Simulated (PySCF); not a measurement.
H3Ge, doublet, geometry from GFN2-xTB.

PySCF was given this input:
```python
from pyscf import gto, scf, dft

mol = gto.M(
    atom='''
Ge    0.001800   -0.000703    0.057335
H    -0.824529   -1.122936   -0.600156
H    -0.594844    1.270069   -0.578019
H     1.361776   -0.124632   -0.656548
''',
    basis='6-31g',
    charge=0,
    spin=1,
    verbose=4,
)

mf = dft.UKS(mol)
mf.xc = 'r2scan'
mf.kernel()
mf.analyze()
```

Task: What does this run give for the <S^2>, number of basis functions, total energy, dipole moment?

Result: 
| Property | Result |
|---|---|
| <S^2> | 0.751 |
| number of basis functions | 33 |
| total energy | -2078.352370 Ha |
| dipole moment | 0.39 D |

These values belong to the state on which the SCF converged, which isn't shown to be the lowest.
